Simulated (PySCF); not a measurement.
## Correlation energy of Cd⁺ (cadmium, charge +1)

[Kr] 4d10 5d1, 2D determinant (an excited configuration). Computed with PySCF 2.14 in x2c-TZVPPall with one added diffuse shell each of s, p, d, f type (9s7p7d3f1g, 95 functions), with scalar relativity by spin-free X2C-1e. Frozen: [Ar] 3d10; 19 electrons correlated.

```json
{"level": "CCSD", "correlation energy (mhartree)": "-601.25"}
{"level": "(T)", "correlation energy (mhartree)": "-13.53"}
{"level": "CCSD(T)", "correlation energy (mhartree)": "-614.78"}
```

Diagnostics: T1 = 0.0080, D1 = 0.0436, largest double amplitude 0.055.

The outer electron is Rydberg-like, and this basis confines it to a smaller radius and binds it less than a complete one would.

Cost of the coupled-cluster step: of the order of 2.4 core-minutes, for 19 correlated electrons.

Iterations:

```
CC2 = 0
CCSD nocc = (np.int64(10), np.int64(9)), nmo = (81, 81)
frozen orbitals [[0, 1, 2, 3, 4, 5, 6, 7, 8, 9, 10, 11, 12, 13], [0, 1, 2, 3, 4, 5, 6, 7, 8, 9, 10, 11, 12, 13]]
max_cycle = 100
direct = 0
conv_tol = 1e-08
conv_tol_normt = 1e-06
diis_space = 8
diis_start_cycle = 0
Init t2, MP2 energy = -0.62463921358864
Init E_corr(UCCSD) = -0.624639213619451
cycle = 1  E_corr(UCCSD) = -0.591171855374644  dE = 0.0334673582  norm(t1,t2) = 0.0512591
cycle = 2  E_corr(UCCSD) = -0.60165937067  dE = -0.0104875153  norm(t1,t2) = 0.015261
cycle = 3  E_corr(UCCSD) = -0.600769260353535  dE = 0.000890110316  norm(t1,t2) = 0.00800368
cycle = 4  E_corr(UCCSD) = -0.601142130105891  dE = -0.000372869752  norm(t1,t2) = 0.00496649
cycle = 5  E_corr(UCCSD) = -0.601245242328801  dE = -0.000103112223  norm(t1,t2) = 0.00265248
cycle = 6  E_corr(UCCSD) = -0.601236422246164  dE = 8.82008264e-06  norm(t1,t2) = 0.00328069
cycle = 7  E_corr(UCCSD) = -0.60105202199463  dE = 0.000184400252  norm(t1,t2) = 0.00575189
cycle = 8  E_corr(UCCSD) = -0.601058964022338  dE = -6.94202771e-06  norm(t1,t2) = 0.00289312
cycle = 9  E_corr(UCCSD) = -0.60123509833072  dE = -0.000176134308  norm(t1,t2) = 0.00362435
cycle = 10  E_corr(UCCSD) = -0.601261276648004  dE = -2.61783173e-05  norm(t1,t2) = 0.000150843
cycle = 11  E_corr(UCCSD) = -0.601247459896054  dE = 1.38167519e-05  norm(t1,t2) = 4.06195e-05
cycle = 12  E_corr(UCCSD) = -0.60124905846671  dE = -1.59857066e-06  norm(t1,t2) = 1.4831e-05
cycle = 13  E_corr(UCCSD) = -0.601248292338177  dE = 7.66128533e-07  norm(t1,t2) = 5.92953e-06
cycle = 14  E_corr(UCCSD) = -0.601248511420453  dE = -2.19082276e-07  norm(t1,t2) = 2.33812e-06
cycle = 15  E_corr(UCCSD) = -0.601248522055157  dE = -1.06347046e-08  norm(t1,t2) = 1.91436e-06
cycle = 16  E_corr(UCCSD) = -0.601248541089621  dE = -1.90344633e-08  norm(t1,t2) = 8.0983e-06
cycle = 17  E_corr(UCCSD) = -0.601248541643651  dE = -5.54030044e-10  norm(t1,t2) = 3.98012e-06
cycle = 18  E_corr(UCCSD) = -0.601248529341856  dE = 1.23017951e-08  norm(t1,t2) = 7.26316e-07
cycle = 19  E_corr(UCCSD) = -0.601248528106716  dE = 1.23513999e-09  norm(t1,t2) = 2.42736e-06
cycle = 20  E_corr(UCCSD) = -0.60124852640295  dE = 1.70376613e-09  norm(t1,t2) = 3.29977e-07
UCCSD converged
E(UCCSD) = -5591.278531427107  E_corr = -0.6012485264029496
UCCSD(T) correction = -0.0135260297066606
```

This basis was not built for core-valence correlation, so the inner-shell part is incomplete.
